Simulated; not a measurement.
Cs3+, configuration [Kr] 4d10 5s1.5 5p4 5d0.5 (fractional occupations, a model configuration).

Method: scalar-relativistic Kohn-Sham, SCAN, spin-polarised, spherical densities, finite nucleus; open shells are filled with parallel spins first (spin-orbit coupling, left out, can overturn this in heavy ions); meta-GGA in the generalised Kohn-Sham scheme; Fermi nuclear charge, rms radius 4.8041 fm; computed with a radial shooting solver on a logarithmic mesh with Libxc functionals.

Energy parts (eV):
part                      energy
total                 -211848.85
kinetic                223206.33
electron-nucleus      -510994.23
Hartree                 81167.50
exchange-correlation    -5228.46

Orbitals (lengths in bohr, moments of r in powers of bohr):
| orbital | occ. | eigenvalue (eV) | <r^2> |
|---|---|---|---|
| 1s up | 1 | -35890.80 | 0.0009253 |
| 1s down | 1 | -35890.62 | 0.0009253 |
| 2s up | 1 | -5675.672 | 0.01482 |
| 2s down | 1 | -5675.560 | 0.01482 |
| 2p up | 3 | -5090.835 | 0.01177 |
| 2p down | 3 | -5090.668 | 0.01177 |
| 3s up | 1 | -1213.114 | 0.1017 |
| 3s down | 1 | -1212.992 | 0.1017 |
| 3p up | 3 | -1023.370 | 0.1020 |
| 3p down | 3 | -1023.201 | 0.1020 |
| 3d up | 5 | -745.6934 | 0.08841 |
| 3d down | 5 | -745.4916 | 0.08839 |
| 4s up | 1 | -257.3903 | 0.5440 |
| 4s down | 1 | -257.0030 | 0.5444 |
| 4p up | 3 | -196.3172 | 0.6209 |
| 4p down | 3 | -195.9475 | 0.6197 |
| 4d up | 5 | -107.2784 | 0.8118 |
| 4d down | 5 | -106.7059 | 0.8018 |
| 5s up | 1 | -57.5055 | 3.127 |
| 5s down | 0.5 | -53.8814 | 3.106 |
| 5p up | 3 | -42.4006 | 4.024 |
| 5p down | 1 | -38.9675 | 4.108 |
| 5d up | 0.5 | -22.4296 | 7.196 |

The highest occupied level is 5d up at -22.430 eV. Spin moment in Bohr magnetons: 3. The density falls to 0.001 e/bohr^3 at r = 3.73 bohr. The spin density at the nucleus is 59.73 e/bohr^3 (1s -0.13, 2s 0.22, 3s 0.74, 4s 2.52, 5s 56.38).

Empty levels of this run are not shown, since the potential may be unsettled where no density lies.

Timing: the run behind this took 0.27 s on one thread (processor not recorded).
